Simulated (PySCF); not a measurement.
Cost against size for one kind of job: PBE0-D3(BJ)/def2-SVP geometry optimisation, gas phase, def2 core potentials past Kr in PySCF; work: geometry optimisation from a GFN2-xTB start. Hardware: one thread of an Arm Neoverse V2, no GPU (shared host). Other jobs ran on the host; a repeat could differ by tens of per cent or more.

```json
{"species (SMILES)": "C=[CH][In]([Cl])[Cl]", "atoms": "8", "electrons": "98", "basis functions": "105", "SCF cycles": "58", "gradient evaluations": "9", "wall time": "39 s"}
{"species (SMILES)": "N[Si@H]([SiH3])[SiH2]F", "atoms": "13", "electrons": "66", "basis functions": "122", "SCF cycles": "67", "gradient evaluations": "11", "wall time": "?"}
{"species (SMILES)": "CC#CC1=CC=CC12CC2", "atoms": "20", "electrons": "70", "basis functions": "190", "SCF cycles": "32", "gradient evaluations": "5", "wall time": "1.7 min"}
{"species (SMILES)": "C[C@H]1C=Cc2ccccc21", "atoms": "20", "electrons": "70", "basis functions": "190", "SCF cycles": "32", "gradient evaluations": "5", "wall time": "?"}
{"species (SMILES)": "CCCCCC[C@H](C)O", "atoms": "27", "electrons": "74", "basis functions": "216", "SCF cycles": "26", "gradient evaluations": "4", "wall time": "95 s"}
```

Estimate the withheld figures.

`N[Si@H]([SiH3])[SiH2]F`: 50 s; `C[C@H]1C=Cc2ccccc21`: 98 s.

With all rows, how does the wall time grow with the number of basis functions N?

A straight line through log(time) against log(N) has slope 1.4 between N = 105 and 216, and the rows scatter about it by a factor of about 1.1 (standard error of the fit). This is a fit to these rows, whose iteration counts differ, not the method's formal scaling.
